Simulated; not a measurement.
Results of a calculation; reference values are marked as such.
All-electron atom: the scandium ion Sc2+ in [Ar] 3d1 (the NIST ground configuration).

Code: a radial shooting solver on a logarithmic mesh with Libxc functionals. Model: scalar-relativistic Kohn-Sham, AM05, spin-polarised, spherical densities, point nucleus; open shells are filled with parallel spins first.

Energy parts (eV):
total: -20728.551
kinetic: 20877.250
electron-nucleus: -48996.144
Hartree: 8395.779
exchange-correlation: -1005.436

Orbitals (lengths in bohr, moments of r in powers of bohr; <r^-3> diverges for s and p1/2; r(90%) holds 90 % of the orbital's charge):
orbital  occ.  eigenvalue (eV)  <r^-3>  r(90%)     <r^2>
1s down     1        -4401.784       -   0.131  0.007199
1s up       1        -4401.776       -   0.131  0.007199
2s up       1        -488.6276       -   0.535    0.1402
2s down     1        -488.3620       -   0.535    0.1401
2p up       3        -403.2741   223.0   0.508    0.1173
2p down     3        -403.0681   223.2   0.507    0.1171
3s up       1         -70.5035       -    1.61     1.333
3s down     1         -69.6239       -    1.61     1.332
3p up       3         -49.2083   24.93    1.79     1.591
3p down     3         -48.3187   24.92    1.79     1.591
3d up       1         -18.2272   1.649    2.63     3.050
3d down     0         -17.3542   1.633    2.67     3.142

The highest occupied level is 3d up at -18.227 eV. Summed over all electrons, <r^2> = 16.26 bohr^2, which gives a Langevin (diamagnetic) susceptibility term of -12.9 x 10^-6 cm^3/mol.

Timing: the calculation behind this took 0.22 s on one thread (processor not recorded).
